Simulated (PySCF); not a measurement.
**Spin-rotation constants: B(NCMe)Me3 (CC#N->B(C)(C)C, C$_{5}$H$_{12}$BN)**

Geometry:
```
atom   x (Å)   y (Å)   z (Å)
  B1  -0.001   0.005  -0.794
  N2   0.000  -0.001   0.685
  C3   0.002  -0.008   1.834
  C4   0.004  -0.017   3.265
  H5   0.505   0.877   3.638
  H6   0.531  -0.900   3.627
  H7  -1.021  -0.034   3.634
  C8   1.573   0.008  -1.237
  H9   1.654   0.016  -2.320
 H10   2.103  -0.873  -0.879
 H11   2.103   0.884  -0.866
 C12  -0.790   1.369  -1.231
 H13  -0.828   1.444  -2.314
 H14  -0.297   2.266  -0.861
 H15  -1.816   1.385  -0.868
 C16  -0.788  -1.358  -1.239
 H17  -1.810  -1.384  -0.865
 H18  -0.285  -2.257  -0.887
 H19  -0.839  -1.420  -2.323
```

Level of theory: PySCF 2.14.0, GIAO BP86/def2-SVP magnetisability, rotational g tensor and spin-rotation constants, non-relativistic, gas phase. Geometry: GFN2-xTB.

(1) Give the nuclear spin-rotation constants along the inertial axes (H = +C I·J) beside the isotropic shieldings.

Results:

(1) Rotational constants 3.8241, 1.4006, 1.4004 GHz. A star marks the isotopologue with that one atom substituted, in its own axes.
```
atom  isotope  Caa (kHz)  Cbb (kHz)  Ccc (kHz)  mean (kHz)  σ (ppm)
  B1      11B      0.491      0.208      0.208       0.302    131.0
  N2      14N      0.027      0.252      0.252       0.177     46.0
  H5       1H     -0.380     -0.076     -0.076      -0.178     29.6
  H6       1H     -0.381     -0.076     -0.076      -0.178     29.6
  H7       1H     -0.381     -0.076     -0.076      -0.178     29.6
  H9       1H      0.099     -0.164     -0.164      -0.076     31.8
 H10       1H     -0.369     -0.079     -0.079      -0.175     31.8
 H11       1H     -0.368     -0.079     -0.079      -0.175     31.8
 H13       1H      0.099     -0.164     -0.164      -0.076     31.8
 H14       1H     -0.369     -0.079     -0.079      -0.175     31.8
 H15       1H     -0.370     -0.078     -0.078      -0.176     31.8
 H17       1H     -0.366     -0.079     -0.079      -0.175     31.8
 H18       1H     -0.371     -0.078     -0.078      -0.176     31.8
 H19       1H      0.099     -0.164     -0.164      -0.076     31.8
  C3     13C*      0.300      0.488      0.488       0.425     89.8
  C4     13C*      0.367      0.145      0.145       0.219    192.6
  C8     13C*      0.491      0.159      0.184       0.278    180.0
```
Where two moments of inertia are equal or nearly so, the constants along those axes are given as their average.
For the geometry as given, no vibrational averaging.

The PySCF run behind this (19 atoms in its input) took 29 s of wall time on one thread of Arm Neoverse V2, with a peak memory of 0.47 GiB. The host was shared with other jobs.
